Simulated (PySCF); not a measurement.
# What settings do to a single point of [Er(COT)2]−

The sound run of [Er(COT)2]− (singlet in the valence; each metal's 4f electrons, 11 of them, lie in its core potential, out of spins and levels) uses PySCF 2.14.0, RKS r2SCAN, Er lcecp-1-SVP with ECP57, C def2-SVP, H def2-SVP; non-relativistic Hamiltonian with scalar-relativistic core potentials where named; density fitting; no spin-orbit coupling, grid (50, 194), threshold 1e-8 Eh and 55 cycles, at the relaxed geometry:

```xyz
33

Er    0.0000    0.0000    0.0000
C     1.7888    0.4803    1.9103
C     0.9253    1.6045    1.9103
C    -0.4803    1.7888    1.9103
C    -1.6045    0.9253    1.9103
C    -1.7888   -0.4803    1.9103
C    -0.9253   -1.6045    1.9103
C     0.4803   -1.7888    1.9103
C     1.6045   -0.9253    1.9103
H     2.8417    0.7629    1.7977
H     1.4700    2.5488    1.7977
H    -0.7629    2.8417    1.7977
H    -2.5488    1.4700    1.7977
H    -2.8417   -0.7629    1.7977
H    -1.4700   -2.5488    1.7977
H     0.7629   -2.8417    1.7977
H     2.5488   -1.4700    1.7977
C     1.7888   -0.4803   -1.9103
C     0.9253   -1.6045   -1.9103
C    -0.4803   -1.7888   -1.9103
C    -1.6045   -0.9253   -1.9103
C    -1.7888    0.4803   -1.9103
C    -0.9253    1.6045   -1.9103
C     0.4803    1.7888   -1.9103
C     1.6045    0.9253   -1.9103
H     2.8417   -0.7629   -1.7977
H     1.4700   -2.5488   -1.7977
H    -0.7629   -2.8417   -1.7977
H    -2.5488   -1.4700   -1.7977
H    -2.8417    0.7629   -1.7977
H    -1.4700    2.5488   -1.7977
H     0.7629    2.8417   -1.7977
H     2.5488    1.4700   -1.7977
```

There Er1 has a Mulliken charge of 0.54 e and the dipole about the centre of mass is 0.00 D. Each run below changes one thing and starts from free metal ions and neutral atoms unless it says otherwise; with 55 cycles, smearing, a level shift and second-order steps follow where DIIS fails, and their cycles count. Energy shifts count from the sound run. On f atoms grids over 110 angular points are at least (60, 302).

```csv
change,outcome,cycles,energy shift (eV),largest force component (eV/Å),charge on Er1 (e),dipole about the centre of mass (D)
all coordinates × 1.12,converged,8,13.06,3.12,1.07,0.00
threshold 1e-05,converged,7,0.0000,0.00,0.54,0.00
start from a density of up to 30 smeared cycles (not counted),converged,7,0.0000,0.00,0.54,0.00
"grid (40, 110)",converged,8,0.0962,0.03,0.54,0.00
cycle limit 8,converged,8,0.0000,0.00,0.54,0.00
```

How does the run with this change end: C5 put 0.5 Å from Er1, limit 75 cycles?

outcome not converged, cycles 75.

Forces carry noise of the integration grid, about 0.01 to 0.03 eV/Å.

No frequency check is given that shows the relaxed geometry to be a minimum. An lcecp potential fixes the number of 4f electrons, so in runs with it no electron can move into or out of that shell.

Cost: 8 timed runs behind this (inputs of 33 atoms; 1 unconverged or failed) lasted 28 s to 5.4 min of wall time each (median 41 s), on 8 threads of Arm Neoverse V1. The hosts were shared with other jobs, which can slow a run.
